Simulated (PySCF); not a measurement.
This PySCF input asks for the NMR shieldings of `[SiH2]([Se]C(C)(C)CC#N)N`, C₅H₁₂N₂SeSi; the geometry comes from GFN2-xTB.

```python
import basis_set_exchange as bse
import numpy as np
from pyscf import gto, dft
from pyscf.prop import nmr

atoms = """
C    -2.103207    0.663567    1.090929
C    -0.816659    0.321918    0.352535
C    -0.887273    0.756566   -1.100668
C    -0.503457   -1.175898    0.465164
C    -1.533448   -1.966751   -0.154323
N    -2.357475   -2.585976   -0.649739
Se    0.670405    1.337974    1.303739
Si    2.534017    0.912230    0.049985
N     2.790048   -0.794235    0.071528
H    -2.304710    1.731352    1.023223
H    -2.026293    0.397378    2.144675
H    -2.940162    0.119526    0.653961
H    -1.736204    0.273917   -1.585004
H    -1.018475    1.834963   -1.169196
H     0.017036    0.479535   -1.639680
H     0.449534   -1.399680   -0.024712
H    -0.432433   -1.464837    1.518724
H     2.336923    1.252603   -1.354353
H     3.542288    1.756891    0.686031
H     3.536843   -1.167880   -0.492364
H     2.773783   -1.266222    0.963773
"""
names = dict.fromkeys(["C", "N", "Se", "Si", "H"], "pcSseg-1")
basis = {el: gto.basis.parse(bse.get_basis(n, elements=[el], fmt="nwchem")) for el, n in names.items()}
mol = gto.M(atom=atoms, basis=basis, charge=0, verbose=0)
mf = dft.RKS(mol, xc="PBE0")
mf.grids.level = 2
mf.grids.alignment = dft.numint.BLKSIZE   # the property module wants whole blocks of grid points
mf.conv_tol = 1e-9
mf.kernel()

calc = nmr.RKS(mf)   # GIAO
C = mf.mo_coeff
Co = C[:, mf.mo_occ > 0]
resp = mf.gen_response(singlet=True, hermi=2)
def vind(x):   # induced exchange potential for any number of trial vectors
    d = np.einsum("pi,xij,qj->xpq", C, 2 * x.reshape(-1, C.shape[1], Co.shape[1]), Co, optimize=True)
    return np.einsum("xpq,pi,qj->xij", resp(d - d.transpose(0, 2, 1)), C, Co, optimize=True).ravel()
mo1, _ = nmr.rhf.solve_mo1(calc, with_cphf=vind)
sigma = calc.kernel(mo1)
for i, s in enumerate(sigma):   # ppm
    print("%2d %-2s %9.2f" % (i, mol.atom_pure_symbol(i), np.trace(s) / 3))
```

Problem. Give the expected output.

Solution. 
```
 0 C     154.92
 1 C     129.29
 2 C     155.00
 3 C     151.59
 4 C      64.35
 5 N     -31.93
 6 Se   1599.35
 7 Si    372.94
 8 N     245.50
 9 H      30.07
10 H      30.22
11 H      29.68
12 H      29.65
13 H      29.93
14 H      29.71
15 H      27.35
16 H      29.02
17 H      26.10
18 H      26.22
19 H      31.25
20 H      31.57
```

These numbers come from an equivalent density-fitted implementation of the same equations, which agrees with the script to about 0.01 ppm for H and up to a few tenths of a ppm for heavy atoms, so last digits may differ.

Relativistic effects, spin–orbit coupling among them, are left out; they matter for Se and for the light atoms bonded to it.

Size and cost of the density-fitted run: 244 basis functions, 110 s wall time on 1 thread of an Arm Neoverse N1, shared host; peak memory 1.1 GiB.
